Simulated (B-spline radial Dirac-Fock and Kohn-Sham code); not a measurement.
# Elastic scattering of 157 keV electrons by neutral nobelium

The computed values come from a radial finite-basis atomic code: relativistic (Dirac) partial waves in the static field of the Dirac-Fock atom with Furness-McCarthy exchange, without polarisation or absorption potentials.

```csv
θ (°),dσ/dΩ (a₀²/sr),Sherman function
0,1240,0.000
10,0.217,0.000
20,0.0190,0.006
30,0.00438,0.036
40,0.00160,0.071
50,0.000804,0.070
60,0.000497,0.013
70,0.000348,-0.088
80,0.000262,-0.213
90,0.000206,-0.342
100,0.000167,-0.461
110,0.000139,-0.556
120,0.000119,-0.614
130,0.000104,-0.627
140,9.33e-05,-0.588
150,8.56e-05,-0.498
160,8.04e-05,-0.361
170,7.75e-05,-0.190
180,7.66e-05,0.000
```

The total elastic cross section is 0.827 a₀², the first transport cross section 0.00418 a₀² and the second, weighted with (3/2) sin²θ, 0.00884 a₀². The mean deflection is ⟨1 − cos θ⟩ = 0.00505, and 0.096 % of the collisions scatter beyond 90°.

Phase shifts modulo π (rad) for κ = −1 to −5: -1.377, 0.369, -0.263, -0.664, -0.953.
